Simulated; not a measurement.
All-electron atom: No in [Rn] 5f14 7s2.

Method: Dirac Kohn-Sham, PBE, spin-unpolarised, spherical densities, point nucleus; computed with a radial shooting solver on a logarithmic mesh with Libxc functionals.

Energy parts (eV):
total: -1001707.35
kinetic: 1320754.42
electron-nucleus: -2674480.50
Hartree: 367916.23
exchange-correlation: -15897.49

Orbitals (lengths in bohr, moments of r in powers of bohr; r(max) is where P^2 peaks):
orbital,occ.,eigenvalue (eV),<r^2>,r(max),<r^4>,small-component weight
1s1/2,2,-149999.1,0.0001916,0.006594,1.095e-07,1.64e-01
2s1/2,2,-29176.00,0.002774,0.04101,0.00001404,3.95e-02
2p1/2,2,-28199.87,0.001864,0.02829,7.768e-06,3.96e-02
2p3/2,4,-21699.99,0.003020,0.03864,0.00001799,3.18e-02
3s1/2,2,-7592.460,0.01808,0.1167,0.0005001,1.37e-02
3p1/2,2,-7153.542,0.01608,0.1073,0.0004166,1.37e-02
3p3/2,4,-5615.448,0.02210,0.1276,0.0007651,1.14e-02
3d3/2,4,-4959.455,0.01636,0.09730,0.0004709,1.13e-02
3d5/2,6,-4669.498,0.01792,0.1025,0.0005552,1.07e-02
4s1/2,2,-2041.875,0.08222,0.2587,0.009672,5.18e-03
4p1/2,2,-1839.225,0.08105,0.2539,0.009615,5.07e-03
4p3/2,4,-1417.966,0.1064,0.2920,0.01641,4.18e-03
4d3/2,4,-1108.438,0.1031,0.2784,0.01623,3.96e-03
4d5/2,6,-1034.765,0.1107,0.2888,0.01863,3.76e-03
4f5/2,6,-626.8827,0.09902,0.2401,0.01690,3.42e-03
4f7/2,8,-606.1759,0.1025,0.2445,0.01804,3.34e-03
5s1/2,2,-471.0325,0.3329,0.5241,0.1547,1.83e-03
5p1/2,2,-386.8501,0.3539,0.5342,0.1777,1.72e-03
5p3/2,4,-275.9739,0.4657,0.6094,0.3087,1.37e-03
5d3/2,4,-155.4631,0.5581,0.6423,0.4676,1.14e-03
5d5/2,6,-139.2478,0.6039,0.6655,0.5494,1.07e-03
5f5/2,6,-6.9148,1.348,0.7777,4.471,5.82e-04
5f7/2,8,-4.5860,1.503,0.7950,6.151,5.46e-04
6s1/2,2,-63.5842,1.631,1.097,3.869,4.37e-04
6p1/2,2,-38.6002,2.054,1.188,6.425,3.46e-04
6p3/2,4,-22.1006,3.114,1.419,15.34,2.26e-04
7s1/2,2,-4.1498,16.16,3.108,428.3,3.78e-05

The highest occupied level is 7s1/2 at -4.150 eV. The density falls to 0.001 e/bohr^3 at r = 4.95 bohr. For comparison, the ionisation energy in NIST's Atomic Spectra Database is 6.626 eV (measured). In exact Kohn-Sham theory the highest level is minus the ionisation energy, but local and semilocal functionals leave it too shallow, through self-interaction and a potential that decays too fast; potentials with the right tail come closer.

Time and hardware: the calculation behind this took 0.41 s (wall time) on one thread (processor not recorded).
